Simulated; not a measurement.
All-electron atom: neutral thorium in [Rn] 6d2 7s1 7d1 (not the ground configuration). All-electron calculation, scalar-relativistic Kohn-Sham, SCAN, spin-polarised, spherical densities, finite nucleus; open shells are filled with parallel spins first (spin-orbit coupling, left out, can overturn this in heavy ions); meta-GGA in the generalised Kohn-Sham scheme; Fermi nuclear charge, rms radius 5.7848 fm. Program: a radial shooting solver on a logarithmic mesh with Libxc functionals.

Radial electron density D(r) = 4 pi r^2 rho(r):

```
   r/bohr * D(r) (the largest magnitude, 172, reaches the edge; | marks zero)
 0.003253 |                        *
 0.004625 |                                *
 0.006577 |                                      *
 0.009427 |                                        *
   0.0134 |                                     *
  0.01906 |                                    *
   0.0271 |                                           *
  0.03853 |                                                      *
  0.05479 |                                                   *
  0.07791 |                                           *
   0.1108 |                                                    *
   0.1575 |                                            *
    0.224 |                               *
   0.3185 |                                     *
   0.4528 |                    *
   0.6439 |           *
   0.9156 |       *
    1.302 |   *
    1.851 | *
    2.653 |*
    3.773 *
    5.364 *
    7.628 *
    10.85 *
    15.42 *
    21.93 *
```

D(r) has 5 maxima, at r = 0.00898, 0.0438, 0.122, 0.304, 10.0 bohr, and minima at 0.0179, 0.0773, 0.215, 7.27 bohr, inside which lie 1.85, 10.88, 30.00, 89.10 electrons.

Timing: the run behind this took 0.32 s on one thread (processor not recorded).
